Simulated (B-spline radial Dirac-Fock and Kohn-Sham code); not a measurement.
# Electron momentum distribution of Hs⁸⁸⁺: Compton profiles

System: the Hs⁸⁸⁺ ion, configuration 1s2 2s2 2p6 3s2 3p6 3d2 (predicted ground configuration).

Method: the impulse approximation on Dirac-Fock densities. Computed with a radial B-spline solver. pz is in atomic units of momentum; subshell profiles are per electron, for a selection of subshells; open shells are spread over both j values by their weights.

| pz | J total | J 1s1/2 | J 2p3/2 | J 3d3/2 | J 3d5/2 |
| --- | --- | --- | --- | --- | --- |
| 0 | 0.4068 | 0.00560 | 0.0125 | 0.0182 | 0.0190 |
| 1 | 0.4060 | 0.00560 | 0.0125 | 0.0182 | 0.0190 |
| 1.2 | 0.4056 | 0.00560 | 0.0125 | 0.0182 | 0.0190 |
| 1.4 | 0.4052 | 0.00560 | 0.0125 | 0.0182 | 0.0190 |
| 1.6 | 0.4047 | 0.00560 | 0.0125 | 0.0182 | 0.0190 |
| 1.8 | 0.4041 | 0.00560 | 0.0125 | 0.0182 | 0.0190 |
| 2 | 0.4034 | 0.00559 | 0.0125 | 0.0182 | 0.0190 |
| 2.5 | 0.4015 | 0.00559 | 0.0125 | 0.0182 | 0.0190 |
| 3 | 0.3992 | 0.00559 | 0.0125 | 0.0182 | 0.0190 |
| 4 | 0.3931 | 0.00558 | 0.0125 | 0.0182 | 0.0190 |
| 5 | 0.3853 | 0.00558 | 0.0125 | 0.0182 | 0.0190 |
| 7 | 0.3646 | 0.00555 | 0.0124 | 0.0182 | 0.0190 |
| 10 | 0.3224 | 0.00551 | 0.0123 | 0.0179 | 0.0187 |
| 15 | 0.2402 | 0.00539 | 0.0119 | 0.0164 | 0.0169 |
| 20 | 0.1707 | 0.00524 | 0.0110 | 0.0133 | 0.0133 |
| 30 | 0.09572 | 0.00484 | 0.00815 | 0.00616 | 0.00570 |
| 40 | 0.06031 | 0.00435 | 0.00521 | 0.00225 | 0.00191 |
| 60 | 0.02549 | 0.00331 | 0.00172 | 0.000282 | 0.000203 |
| 100 | 0.007166 | 0.00171 | 0.000187 | 9.85e-06 | 5.17e-06 |

J(0) = 0.4068. The 3p3/2 subshell gives the largest part, 28 %.

Mean momentum ⟨p⟩ by subshell (a.u.): 1s1/2 159, 2s1/2 56.6, 2p1/2 72.1, 2p3/2 50.6, 3s1/2 28.4, 3p1/2 33.4, 3p3/2 27.2, 3d3/2 32.3, 3d5/2 30.7.
